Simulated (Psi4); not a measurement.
HFOSe (SMILES O[Se]F), singlet, at a GFN2-xTB geometry.

Here is a job for Psi4.
```
memory 2 GB

molecule {
0 1
  Se    0.09634014   -0.00791666    0.40711553
  F    -0.08836816    1.36245012   -0.78926260
  O    -0.17139873   -1.31699401   -0.72908502
  H    -1.10906137   -1.45693277   -0.90588425
}

set basis aug-cc-pvdz

energy('pbe')
print_variables()
```

Problem. Give the dipole moment at the level Psi4 with PBE/aug-cc-pVDZ.

Solution. 2.19 D

Problem. What is the computed number of basis functions (PBE/aug-cc-pVDZ)?

Solution. 91

Problem. What is the computed total energy (PBE/aug-cc-pVDZ)?

Solution. -2576.6665 Eh

Problem. Predict the nuclear repulsion energy from PBE/aug-cc-pVDZ.

Solution. 198.6419 Eh

Problem. Roughly what does it cost on one core?

Solution. very roughly 11 core-seconds.
